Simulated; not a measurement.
Species: Cf VIII. Configuration: [Rn] 5f5.

All-electron calculation, scalar-relativistic Kohn-Sham, r2SCAN, spin-polarised, spherical densities, finite nucleus; open shells are filled with parallel spins first (spin-orbit coupling, left out, can overturn this in heavy ions); meta-GGA in the generalised Kohn-Sham scheme; Fermi nuclear charge, rms radius 5.84 fm (estimated from 0.836 A^(1/3) + 0.57 fm). Program: a radial shooting solver on a logarithmic mesh with Libxc functionals.

Energy parts (eV):
total: -895407.64
kinetic: 1082568.77
electron-nucleus: -2283982.76
Hartree: 320318.69
exchange-correlation: -14312.34

Orbitals (lengths in bohr, moments of r in powers of bohr; <r^-3> diverges for s and p1/2; r(max) is where P^2 peaks):
1s down: occ. 1; eigenvalue (eV) -135741.2; r(max) 0.007210; <r> 0.01240
1s up: occ. 1; eigenvalue (eV) -135741.1; r(max) 0.007210; <r> 0.01240
2s down: occ. 1; eigenvalue (eV) -26143.64; r(max) 0.04368; <r> 0.05198
2s up: occ. 1; eigenvalue (eV) -26143.63; r(max) 0.04368; <r> 0.05198
2p up: occ. 3; eigenvalue (eV) -21226.31; <r^-3> 62480; r(max) 0.03806; <r> 0.04936
2p down: occ. 3; eigenvalue (eV) -21226.29; <r^-3> 62480; r(max) 0.03806; <r> 0.04936
3s up: occ. 1; eigenvalue (eV) -6832.669; r(max) 0.1241; <r> 0.1342
3s down: occ. 1; eigenvalue (eV) -6831.459; r(max) 0.1241; <r> 0.1342
3p up: occ. 3; eigenvalue (eV) -5483.540; <r^-3> 15570; r(max) 0.1285; <r> 0.1400
3p down: occ. 3; eigenvalue (eV) -5482.256; <r^-3> 15570; r(max) 0.1285; <r> 0.1400
3d up: occ. 5; eigenvalue (eV) -4420.883; <r^-3> 1621; r(max) 0.1055; <r> 0.1279
3d down: occ. 5; eigenvalue (eV) -4419.901; <r^-3> 1622; r(max) 0.1055; <r> 0.1279
4s up: occ. 1; eigenvalue (eV) -1893.837; r(max) 0.2756; <r> 0.2887
4s down: occ. 1; eigenvalue (eV) -1893.299; r(max) 0.2757; <r> 0.2888
4p up: occ. 3; eigenvalue (eV) -1452.749; <r^-3> 4241; r(max) 0.2974; <r> 0.3135
4p down: occ. 3; eigenvalue (eV) -1452.422; <r^-3> 4237; r(max) 0.2975; <r> 0.3136
4d up: occ. 5; eigenvalue (eV) -1046.029; <r^-3> 408.2; r(max) 0.3000; <r> 0.3244
4d down: occ. 5; eigenvalue (eV) -1045.595; <r^-3> 407.8; r(max) 0.3001; <r> 0.3244
4f up: occ. 7; eigenvalue (eV) -630.6046; <r^-3> 93.43; r(max) 0.2579; <r> 0.3155
4f down: occ. 7; eigenvalue (eV) -629.6185; <r^-3> 93.37; r(max) 0.2581; <r> 0.3154
5s up: occ. 1; eigenvalue (eV) -517.8001; r(max) 0.5648; <r> 0.5902
5s down: occ. 1; eigenvalue (eV) -514.4207; r(max) 0.5633; <r> 0.5882
5p up: occ. 3; eigenvalue (eV) -377.5913; <r^-3> 1070; r(max) 0.6292; <r> 0.6644
5p down: occ. 3; eigenvalue (eV) -373.0061; <r^-3> 1085; r(max) 0.6272; <r> 0.6621
5d up: occ. 5; eigenvalue (eV) -238.0221; <r^-3> 88.66; r(max) 0.6997; <r> 0.7603
5d down: occ. 5; eigenvalue (eV) -232.6809; <r^-3> 89.72; r(max) 0.6975; <r> 0.7589
6s up: occ. 1; eigenvalue (eV) -154.2122; r(max) 1.149; <r> 1.215
6s down: occ. 1; eigenvalue (eV) -150.5662; r(max) 1.156; <r> 1.230
6p up: occ. 3; eigenvalue (eV) -114.3437; <r^-3> 234.5; r(max) 1.337; <r> 1.424
6p down: occ. 3; eigenvalue (eV) -111.9471; <r^-3> 223.2; r(max) 1.348; <r> 1.443
5f up: occ. 5; eigenvalue (eV) -106.3377; <r^-3> 13.04; r(max) 0.8296; <r> 0.9803
5f down: occ. 0; eigenvalue (eV) -101.1636; <r^-3> 12.89; r(max) 0.8293; <r> 0.9920
6d up: occ. 0; eigenvalue (eV) -74.5665; <r^-3> 16.47; r(max) 1.640; <r> 1.775
6d down: occ. 0; eigenvalue (eV) -72.8954; <r^-3> 16.07; r(max) 1.656; <r> 1.788
7s up: occ. 0; eigenvalue (eV) -64.1476; r(max) 2.286; <r> 2.359
7s down: occ. 0; eigenvalue (eV) -62.4105; r(max) 2.279; <r> 2.369

The highest occupied level is 5f up at -106.34 eV. Spin moment in Bohr magnetons: 5. The electron density at the nucleus is 1.149e+07 e/bohr^3 (large components only). The spin density at the nucleus is -14.3 e/bohr^3 (1s 0.2, 2s -2.5, 3s -43.3, 4s 55.4, 5s -160.9, 6s 136.8). Summed over all electrons, <r^2> = 36.94 bohr^2, which gives a Langevin (diamagnetic) susceptibility term of -29.3 x 10^-6 cm^3/mol.

Cost: the run behind this took 0.26 s of wall time on one thread (processor not recorded).
